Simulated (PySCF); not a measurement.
Compound: C3H8O3SSi.
Geometry (PBE0-D3(BJ)/def2-SVP, Å), atoms numbered from 1 in this order:
```
atom  x, y, z in Å
C1    -2.514    0.941    0.081
S2    -1.681   -0.001    1.382
O3    -2.675   -1.003    1.883
C4    -0.559   -0.966    0.276
C5     0.617   -0.166   -0.197
O6     0.537    0.952   -0.653
O7     1.782   -0.788   -0.055
Si8    3.195    0.071   -0.555
H9    -3.260    1.568    0.588
H10   -1.776    1.551   -0.456
H11   -3.020    0.224   -0.581
H12   -0.251   -1.826    0.884
H13   -1.160   -1.326   -0.573
H14    3.111    0.378   -2.006
H15    4.281   -0.904   -0.279
H16    3.354    1.295    0.270
```

Method: PBE0-D3(BJ)/def2-SVP geometry optimisation, gas phase in PySCF 2.14.0.

Masses are those of the commonest isotopes; rigid-rotor values at the optimised geometry. The values belong to one conformer with, in the numbering `[CH3:1][S@@:2](=[O:3])[CH2:4][C:5](=[O:6])[O:7][SiH3:8]`, C1–S2–C4–C5 78°, S2–C4–C5–O6 -48°, C4–C5–O7–Si8 -179°.

(1) What are A, B and C (MHz)?

(2) What kind of rotor is it?

(3) Is it planar, by Δ = Ic − Ia − Ib?

(4) Give the other two planar moments, Paa and Pbb, and the rms extents of the mass along the axes.

(5) Where do the levels up to J = 3 lie, in MHz?

(6) Predict some low-J microwave lines.

(7) Estimate the classical rotational partition function at 10 K, 50 K and 298.15 K.

## Answers

(1) Ia = 122.81, Ib = 796.20, Ic = 870.44 u·Å²; 505379 MHz·u·Å²/I gives A = 4115, B = 634.7, C = 580.6 MHz.

(2) A near-prolate asymmetric top: κ = (2 × 634.7 − 4115 − 580.6)/(4115 − 580.6) = -0.97.

(3) Not planar: Δ = Ic − Ia − Ib = -48.56 u·Å². For a rigid frame Δ = −2 Σ m c², so Σ m c² = 24.28 u·Å² lies off the ab plane: 8.29 from hydrogen and 15.99 from heavier atoms. The atom farthest from that plane is 1.70 Å away.

(4) Paa = Σ m a² = (Ib + Ic − Ia)/2 = 771.92 and Pbb = Σ m b² = (Ia + Ic − Ib)/2 = 98.53 u·Å². With the mass M = 152.00 u, the rms extents √(P/M) along a, b and c are 2.25, 0.81, 0.40 Å.

(5) Above 0(0,0):
J = 1: 1(0,1) 1215, 1(1,1) 4696, 1(1,0) 4750
J = 2: 2(0,2) 3645, 2(1,2) 7072, 2(1,1) 7235, 2(2,1) 17676, 2(2,0) 17677
J = 3: 3(0,3) 7289, 3(1,3) 10637, 3(1,2) 10962, 3(2,2) 21322, 3(2,1) 21325, 3(3,1) 38861, 3(3,0) 38861

(6) The dipole components are |μa| = 3.06 D, |μb| = 1.32 D, |μc| = 0.60 D. Intensities carry the squares of the components, which stand as 1.00 : 0.19 : 0.04 (a : b : c). Some lines, for components of 0.1 D or more:

| type | branch | J(Ka,Kc) | MHz | lower level (cm⁻¹) |
| --- | --- | --- | --- | --- |
| a | Q | 5(1,4) ← 5(1,5) | 812 | 0.711 |
| a | R | 1(0,1) ← 0(0,0) | 1215 | 0.000 |
| c | Q | 5(1,5) ← 5(0,5) | 3119 | 0.607 |
| a | R | 3(1,3) ← 2(1,2) | 3564 | 0.236 |
| a | R | 3(1,2) ← 2(1,1) | 3727 | 0.241 |
| c | R | 2(1,1) ← 1(0,1) | 6019 | 0.041 |
| c | R | 5(1,4) ← 4(0,4) | 9995 | 0.405 |
| c | Q | 4(2,3) ← 4(1,3) | 10253 | 0.531 |
| b | Q | 2(2,0) ← 2(1,1) | 10442 | 0.241 |
| b | R | 5(3,3) ← 4(2,2) | 23609 | 0.874 |
| c | R | 5(3,3) ← 4(2,3) | 23619 | 0.873 |
| b | R | 5(4,2) ← 4(3,1) | 30630 | 1.458 |
| b | R | 5(4,1) ← 4(3,2) | 30630 | 1.458 |

(7) Point group C1, symmetry number σ = 1; q = (√π/σ)·√((kT/h)³/(ABC)), k/h = 20836.6 MHz/K: 4330 at 10 K, 48400 at 50 K, 705000 at 298.15 K.

Not checked by PBE0-D3(BJ)/def2-SVP frequencies. Zero-point vibration and centrifugal distortion are left out. A rigid rotor knows nothing of internal rotation, which can split or shift real lines.

On Arm Neoverse N1, one thread, on a shared host, this took 9.4 min of wall time and 0.64 GiB of memory at its peak. These figures are those of the optimisation.
